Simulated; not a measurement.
`F[C@H]1N[Si@@H]1[AlH2]` + `O[SiH2][AlH2]` → `[AlH2][O][SiH2][AlH2]` + `FC1N[SiH2]1` at 400 K and 1 bar (cleavage of the Al–Si bond).

Calculated with an electronic-structure code (gas phase, PBE0-D4/def2-TZVP geometries, no zero-point term in ΔE). CCSD(T)/CBS adds triple-zeta CCSD(T) − MP2 to the extrapolated MP2 energy (def2 sets, frozen cores). Each species was taken in one conformer, which may not be the lowest.

```
                 species  CCSD(T)/CBS energy (Eh)  H − E (kJ/mol)  S (J/(mol·K))
`F[C@H]1N[Si@@H]1[AlH2]`               -726.58426           184.6          391.0
         `O[SiH2][AlH2]`               -609.28590           144.8          354.2
 `[AlH2][O][SiH2][AlH2]`               -851.94680           165.5          439.9
           `FC1N[SiH2]1`               -483.98117           158.3          315.7
```

H − E and S are ideal-gas, rigid-rotor, harmonic terms from PBE0-D4/def2-TZVP, for one conformer and one mirror image of each species. 1 Eh = 2625.50 kJ/mol, R = 8.31446 J/(mol·K).

Question: By hand: ΔE, ΔH, ΔS and ΔG.

Answer: ΔE = (-851.94680) + (-483.98117) − (-726.58426) − (-609.28590) = -0.05781 Eh = -151.8 kJ/mol. Δ(H − E) = 165.5 + 158.3 − 184.6 − 144.8 = -5.6, so ΔH = -157.4 kJ/mol. ΔS = 439.9 + 315.7 − 391.0 − 354.2 = 10.4 J/(mol·K). ΔG = -157.4 − 400 × (10.4)/1000 = -161.6 kJ/mol.

Question: By hand: the equilibrium constant, and the temperature at which ΔG would vanish if ΔH and ΔS stayed fixed.

Answer: log₁₀ K = −ΔG/(RT ln 10) = 21.1. ΔH and −TΔS have one sign here, so there is no such temperature.

The number of gas molecules stays the same, so ΔS is small and ΔH decides. A doubt of 5 kJ/mol in ΔE shifts log₁₀ K by 0.7 here. Other conformers and mirror images would add mixing entropy, several J/(mol·K) or more a flexible species. Modes under 60 cm⁻¹, often nearly free rotors, make the harmonic entropy too high. These are equilibria of isolated gas molecules and say nothing of rates. Largest T1 diagnostic: 0.015 (customary marks: 0.02 for closed shells, 0.045 for open ones).

ΔS is within the doubt of such terms, so its sign, and with it that verdict, could turn.

Wall-clock times of runs on species here (8 to 10 atoms): PBE0-D4/def2-TZVP relaxation (4 runs), 29 to 71 s each; PBE0-D4/def2-TZVP vibrational analysis (4 runs), 98 s to 2.8 min each. They ran on 2 to 4 threads of various Arm Neoverse processors (where recorded). Some hosts were shared, so the times are rough. The program was a development build.
